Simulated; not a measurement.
A set of 12 reactions (ligand exchange), with CCSD(T)/CBS values in kJ/mol:

```
                                                                 reaction      ΔE
            `C=C[SiH2][SiH2]F` + `OC(O)F` → `OC(F)O[SiH2]F` + `C=C[SiH3]`  -119.4
                     `B[SiH2]OC` + `N[SiH2]F` → `B[SiH2]N[SiH2]F` + CH₃OH    40.5
                          `FB[AsH2]` + `N[SiH3]` → `[SiH3]N[AsH2]` + `BF`    44.3
    `C[SiH2]N[SiH2]F` + `CO[SiH](O)F` → `CO[SiH](F)O[SiH2]F` + `C[SiH2]N`   -43.8
                  `[AlH2][CH2][AlH2]` + H–F → `[F][AlH2]` + `[CH3][AlH2]`  -161.4
              `B[CH]([SiH3])[GeH3]` + `CCN` → `CC[NH][GeH3]` + `BC[SiH3]`     6.0
                   `[F][AlH][NH][SiH3]` + H–F → `[F][AlH][F]` + `N[SiH3]`   -77.3
             `[GeH3][S][GeH3]` + `NC#CO` → `NC#C[O][GeH3]` + `[SH][GeH3]`    20.4
                                `BO[SiH2]B` + `OBF` → `BOBF` + `BO[SiH3]`  -138.9
`[AlH2][O]/C=N\[SiH3]` + `CO[SiH2]S` → `CO[SiH2]S[SiH3]` + `N=C[O][AlH2]`   -25.3
           `F[Si](F)(F)[SiH](Cl)Cl` + NH₃ → `N[SiH](Cl)Cl` + `F[SiH](F)F`   -90.9
                        `C[Se][GaH][F]` + HBr → `[F][GaH][Br]` + `C[SeH]`   -18.8
```

Computed with an electronic-structure code on PBE0-D4/def2-TZVP structures; ΔE is electronic, products minus reactants. CBS: MP2 limit from def2 TZ/QZ plus the TZ coupled-cluster correction, frozen cores. This one scheme is used for every species. Functionals use def2-TZVPP. B3LYP here is the variant with VWN-RPA as its local correlation; programs differ in this. For As, Br, Ga, Ge, Se outer-core shells are correlated without core-valence functions, which leaves a few kJ/mol of doubt a bond. Scalar relativity is left out up to krypton. Each species was taken in one conformer, which may not be the lowest.

(1) Give the mean, mean absolute and largest difference (level minus CCSD(T)/CBS, kJ/mol) for: PBE-D4, PBE0-D4, B3LYP-D4, ωB97X-V, r2SCAN, PBE0, B3LYP, HF/def2-TZVPP, SCS-MP2/def2-TZVPP, CCSD/def2-TZVPP, CCSD(T)/def2-TZVPP, SCS-MP2/def2-QZVPP, HF/CBS(def2), MP2/CBS(def2). (An estimate is asked.)

The largest T1 diagnostic in the set is 0.015, for `N=C[O][AlH2]` (customary mark 0.02).

CCSD(T)/CBS is a level of theory with its own doubt, and the functionals carry their triple-zeta basis error, so these figures describe this set and don't rank the functionals.

Answers

(1) Computed: 
| level | mean | mean absolute | largest |
| --- | --- | --- | --- |
| PBE-D4 | 6.9 | 8.9 | 24.7 |
| PBE0-D4 | 4.7 | 6.5 | 17.9 |
| B3LYP-D4 | -1.2 | 4.3 | 9.1 |
| ωB97X-V | -1.6 | 3.5 | -6.4 |
| r2SCAN | 0.4 | 3.5 | 9.1 |
| PBE0 | 4.0 | 5.6 | 17.2 |
| B3LYP | -2.4 | 7.1 | -14.6 |
| HF/def2-TZVPP | -10.4 | 17.8 | 28.4 |
| SCS-MP2/def2-TZVPP | -4.9 | 6.7 | -10.6 |
| CCSD/def2-TZVPP | -2.1 | 3.7 | -6.1 |
| CCSD(T)/def2-TZVPP | -0.9 | 1.8 | -5.1 |
| SCS-MP2/def2-QZVPP | -4.8 | 6.4 | -10.2 |
| HF/CBS(def2) | -11.8 | 19.4 | 29.0 |
| MP2/CBS(def2) | -1.9 | 2.5 | -8.4 |

Wall times of runs on species here (2 to 13 atoms): PBE-D4/def2-TZVPP single point (46 runs), 0.2 to 8.5 s each on 2 to 4 threads, plus one NVIDIA H100 GPU for 2 of the runs; wB97X-V/def2-TZVPP single point (46 runs), 0.4 to 14 s each on 2 to 4 threads, plus one NVIDIA H100 GPU for 2 of the runs; PBE0-D4/def2-TZVP relaxation (46 runs), 0.76 s to 2 min each on 2 to 4 threads, plus one NVIDIA H100 GPU for 4 of the runs; PBE0-D4/def2-TZVP vibrational analysis (40 runs), 1.2 s to 3.7 min each on 2 to 4 threads, plus one NVIDIA H100 GPU for 3 of the runs. They ran on various AMD EPYC, Arm Neoverse and Intel Xeon processors (where recorded). Some hosts and some GPUs were shared, so the times are rough. The program was a development build.
